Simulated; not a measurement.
Spin states of neopentasilane, started from a rough parent molecule geometry. Each multiplicity (1, 3) was relaxed separately from this start (or a copy with other small noise):

```xyz
17

Si    -0.4015    -0.8924    -2.1577
Si     0.0102     0.0200    -0.0168
Si    -0.0392     2.3268    -0.0837
Si    -1.6773    -0.6854     1.4852
Si     2.1071    -0.7593     0.7666
H     -1.6626    -0.4579    -2.7072
H     -0.4537    -2.2997    -2.1367
H      0.5726    -0.4478    -3.1108
H      0.2237     2.9706     1.2201
H     -1.2713     2.8620    -0.5132
H      1.0042     2.8797    -1.0151
H     -3.0147    -0.3186     1.0606
H     -1.7077    -2.2051     1.5597
H     -1.4625    -0.2090     2.8327
H      2.1808    -2.2143     0.8511
H      3.1777    -0.3341    -0.1322
H      2.4143    -0.2357     2.0975
```

Charge 0. Energies are electronic, without zero-point terms. Runs at multiplicity 5 are not shown (unconverged, doubtful or too high), so this orders the listed states alone. The multiplicity alone is fixed; the spatial state is the one that the search reached.

Results with B3LYP (VWN5)/def2-TZVP (unrestricted):

| state | ΔE (kcal/mol) | <S²> | point group | bonding | Hessian |
|---|---|---|---|---|---|
| singlet | 0.0 | 0.00 | Td | same bonds | minimum |
| triplet | 66.9 | 2.01 | C1 | separated H9Si4 + H3Si (closest contact H···H 7.7 Å), [SiH3].[SiH3][Si]([SiH3])[SiH3] | no bound minimum reached, the pieces drift apart |

- singlet: Distances (Å): Si1–Si2 2.356, Si1–H6 1.484, Si1–H7 1.484, Si1–H8 1.484, Si2–Si3 2.356, Si2–Si4 2.356, Si2–Si5 2.356, Si3–H9 1.484 (the first ones only); angles (°): Si2–Si1–H6 110.5, Si2–Si1–H7 110.4, Si2–Si1–H8 110.5, H6–Si1–H7 108.5, H6–Si1–H8 108.5, H7–Si1–H8 108.5, Si1–Si2–Si3 109.5, Si1–Si2–Si4 109.4 (the first ones only).
- triplet: Bonds (Å): Si1–Si2 2.341, Si1–H6 1.484, Si1–H7 1.484, Si1–H8 1.487, Si2–Si3 2.341, Si2–Si5 2.341, Si3–H9 1.484, Si3–H10 1.484 (the first ones only); angles (°): Si2–Si1–H6 109.7, Si2–Si1–H7 109.7, Si2–Si1–H8 112.2, H6–Si1–H7 108.9, H6–Si1–H8 108.2, H7–Si1–H8 108.2, Si1–Si2–Si3 116.2, Si1–Si2–Si5 116.2 (the first ones only); closest contact between the pieces: H10···H14 7.72.

triplet: Which piece holds the spin is not read from the run.
triplet: Distances between the pieces and their soft modes are only loosely converged.
